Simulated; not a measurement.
Ga I, configuration [Ar] 3d10 4s2 4p1.

Calculated with a radial shooting solver on a logarithmic mesh with Libxc functionals: scalar-relativistic Kohn-Sham, PBE, spin-polarised, spherical densities, finite nucleus; open shells are filled with parallel spins first; Fermi nuclear charge, rms radius 3.9973 fm.

Energy parts (hartree):
| part | energy |
|---|---|
| total | -1943.93399 |
| kinetic | 1976.96186 |
| electron-nucleus | -4684.66169 |
| Hartree | 839.24312 |
| exchange-correlation | -75.47728 |

Orbitals (lengths in bohr, moments of r in powers of bohr):
\begin{tabular}{lrrrrrr}
orbital & occ. & eigenvalue (hartree) & <r^4> & <1/r> & <r> & <r^2> \\ \hline
1s up & 1 & -375.9372 & 0.00002600 & 31.30 & 0.04860 & 0.003178 \\
1s down & 1 & -375.9365 & 0.00002600 & 31.30 & 0.04860 & 0.003178 \\
2s up & 1 & -46.38623 & 0.005435 & 6.846 & 0.2178 & 0.05597 \\
2s down & 1 & -46.38630 & 0.005435 & 6.846 & 0.2178 & 0.05597 \\
2p up & 3 & -40.37881 & 0.004006 & 6.714 & 0.1907 & 0.04458 \\
2p down & 3 & -40.37848 & 0.004006 & 6.714 & 0.1907 & 0.04458 \\
3s up & 1 & -5.44086 & 0.3912 & 2.185 & 0.6518 & 0.4907 \\
3s down & 1 & -5.44042 & 0.3908 & 2.185 & 0.6518 & 0.4906 \\
3p up & 3 & -3.63051 & 0.5218 & 2.030 & 0.6792 & 0.5444 \\
3p down & 3 & -3.62988 & 0.5206 & 2.030 & 0.6790 & 0.5440 \\
3d up & 5 & -0.70222 & 2.071 & 1.647 & 0.8125 & 0.8686 \\
3d down & 5 & -0.69995 & 1.988 & 1.651 & 0.8086 & 0.8573 \\
4s up & 1 & -0.33876 & 71.45 & 0.5554 & 2.350 & 6.424 \\
4s down & 1 & -0.31322 & 70.31 & 0.5613 & 2.334 & 6.347 \\
4p up & 1 & -0.10546 & 377.6 & 0.3866 & 3.379 & 13.77 \\
4p down & 0 & -0.07749 & 401.9 & 0.3852 & 3.410 & 14.09 \\
\end{tabular}

The highest occupied level is 4p up at -2.870 eV. The spin density at the nucleus is -0.4383 e/bohr^3 (1s -0.0328, 2s 0.0245, 3s -0.0075, 4s -0.4226). Summed over all electrons, <r^2> = 39.81 bohr^2, which gives a Langevin (diamagnetic) susceptibility term of -31.5 x 10^-6 cm^3/mol. Spin moment in Bohr magnetons: 1.

Cost: the run behind this took 0.25 s of wall time on one thread (processor not recorded).
